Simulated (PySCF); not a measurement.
C₃H₈OSi, SMILES C=C[SiH2]OC. Atoms are numbered in the order given.

```xyz
13

Si     0.8573    -0.0102     0.0000
C      0.2695    -1.7756     0.0000
C     -1.0330    -2.0824     0.0000
O     -0.5165     0.9346     0.0000
C     -0.4975     2.3406     0.0000
H      1.6939     0.2901     1.2043
H      1.6939     0.2901    -1.2043
H      1.0052    -2.5916     0.0000
H     -1.3873    -3.1203     0.0000
H     -1.7968    -1.2964     0.0000
H      0.0108     2.7446     0.8958
H     -1.5349     2.7096     0.0000
H      0.0108     2.7446    -0.8958
```
Charge 0, spin multiplicity 1.

Geometry optimised at ωB97X-D3(BJ)/def2-SVP. The values are those of a single conformer.

Two levels are set side by side: PBE/pcSseg-1 (PySCF) and PBE0/pcSseg-1 (PySCF). GIAO shifts against H2O (¹⁷O), TMS (²⁹Si), TMS (¹H), TMS (¹³C) at the same level; non-relativistic, no solvent, atoms listed together averaged. Differences are taken from unrounded values.

```tsv
quantity	PBE0
δ(²⁹Si) of Si1 (ppm)	-22.1
δ(¹³C) of C2 (ppm)	139.3
δ(¹³C) of C3 (ppm)	149.3
δ(¹⁷O) of O4 (ppm)	-9.2
δ(¹³C) of C5 (ppm)	56.4
δ(¹H) of H6, H7 (ppm)	5.22
δ(¹H) of H8 (ppm)	6.38
δ(¹H) of H9, H10 (ppm)	6.82
```

What does PBE give, and how far is it from PBE0? (Estimate from the structure and the level; the computed values follow.)


| quantity | PBE | PBE minus PBE0 |
|---|---|---|
| δ(²⁹Si) of Si1 (ppm) | -23.1 | -1.0 |
| δ(¹³C) of C2 (ppm) | 138.6 | -0.7 |
| δ(¹³C) of C3 (ppm) | 146.3 | -3.1 |
| δ(¹⁷O) of O4 (ppm) | 2.8 | 11.9 |
| δ(¹³C) of C5 (ppm) | 58.5 | 2.1 |
| δ(¹H) of H6, H7 (ppm) | 5.46 | 0.24 |
| δ(¹H) of H8 (ppm) | 6.40 | 0.02 |
| δ(¹H) of H9, H10 (ppm) | 6.74 | -0.08 |

Rough cost on one machine, each run with all the roots and properties that it gave: PBE0 against PBE within a factor of 2.
